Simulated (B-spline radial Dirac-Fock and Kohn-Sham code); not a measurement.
How the binding energies of Cm⁷²⁺ add up

System: Cm⁷²⁺, 1s2 2s2 2p6 3s2 3p6 3d6; nuclear rms radius 5.8153 fm (A = 247).

Level of theory: relaxed Dirac-Fock hole states (ΔSCF) with Breit and QED corrections and a finite nucleus; a radial atomic solver. The model has no electron correlation. Energies are counted from the vacuum level.

All terms are in eV, carry their sign (relaxation lowers the binding energy) and add up to the binding energy; ⟨r⟩ is the mean radius of the orbital in the initial state.

| subshell | −ε (Koopmans) | relaxation | Breit | QED | binding energy | ⟨r⟩ (bohr) |
| --- | --- | --- | --- | --- | --- | --- |
| K (1s) | 134741.9 | -53.14 | -555.83 | -299.05 | 133833.8 | 0.013 |
| L1 (2s) | 30107.6 | -16.33 | -71.60 | -51.61 | 29968.1 | 0.053 |
| L2 (2p1/2) | 29274.3 | -20.92 | -116.80 | -5.50 | 29131.1 | 0.042 |
| L3 (2p3/2) | 24482.8 | -15.81 | -59.76 | -7.34 | 24399.9 | 0.053 |
| M1 (3s) | 11310.9 | -2.40 | -16.92 | -13.17 | 11278.4 | 0.133 |
| M2 (3p1/2) | 10954.7 | -3.08 | -27.36 | -1.99 | 10922.3 | 0.125 |
| M3 (3p3/2) | 9734.9 | -2.16 | -13.76 | -2.38 | 9716.6 | 0.141 |
| M4,5 (3d) | 9113.4 | -2.99 | -9.52 | 0.20 | 9101.1 | 0.126 |

For the deepest level, K (1s), the Breit terms make up -0.415 % of the binding energy, QED -0.223 % and orbital relaxation -0.040 %.

Spin-orbit splittings: 2p 4731.3 eV, 3p 1205.7 eV.

Going to the tabulated ground configuration of the next ion removes an electron from M4,5 (3d), computed at 9101.1 eV. NIST lists 9000 ± 70 eV as the ionisation energy of this species (theoretical), -101.08 eV from the computed value. Where a p, d or f shell is open in either ion the computed value averages over both j values and all terms, while the table refers to the lowest levels; that difference holds spin-orbit splitting (largest in heavy or highly charged ions), term energies where several electrons share open shells, and correlation, and it can reach 10 % or more.
